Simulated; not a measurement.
Compare A (`C=C[Si](O)(Cl)O[SiH3]`) with its isomer B (`C=C[Si@H](O)[Si@@H](O)Cl`).

Program: an electronic-structure code. Geometries: PBE0-D4/def2-TZVP. ΔE: electronic, gas phase. CCSD(T)/CBS is the MP2 limit (def2-TZVPP, def2-QZVPP) plus CCSD(T) − MP2 in def2-TZVPP, frozen cores. DFT in def2-TZVPP. B3LYP here is the variant with VWN-RPA as its local correlation; programs differ in this. Each species was taken in one conformer, which may not be the lowest.

Problem. Which isomer does CCSD(T)/CBS put lower? Give the gap. (An estimate is asked.)

Solution. The calculation gave: A, by 36.5 kcal/mol.

Problem. Give E(B) − E(A) in kcal/mol with r2SCAN-D4, HF/def2-TZVPP, B3LYP-D4, CCSD/def2-TZVPP, PBE-D4, PBE0-D4, B3LYP. (Best estimate.)

Solution. The calculation gave: r2SCAN-D4 35.5, HF/def2-TZVPP 42.9, B3LYP-D4 36.0, CCSD/def2-TZVPP 37.8, PBE-D4 29.6, PBE0-D4 32.4, B3LYP 35.6. None reverses the order clearly.

Largest T1 diagnostic: 0.012.

From PBE to PBE0 (25 % exact exchange), in def2-TZVPP and without D4, E(B) − E(A) moves by +2.9 kcal/mol. In def2-TZVPP, CCSD(T) changes the Hartree–Fock value by −5.9 kcal/mol (the triples alone add −0.8 kcal/mol) and MP2 changes it by −4.7 kcal/mol.

Wall times of runs on species here (14 atoms): PBE0-D4/def2-TZVPP single point (2 runs), 1.8 to 1.9 s each; PBE0-D4/def2-TZVP relaxation (2 runs), 37 s to 1.7 min each. They ran on one NVIDIA H100 GPU, with 2 threads of AMD EPYC 7R13. The hosts and some GPUs were shared, so the times are rough. The program was a development build.
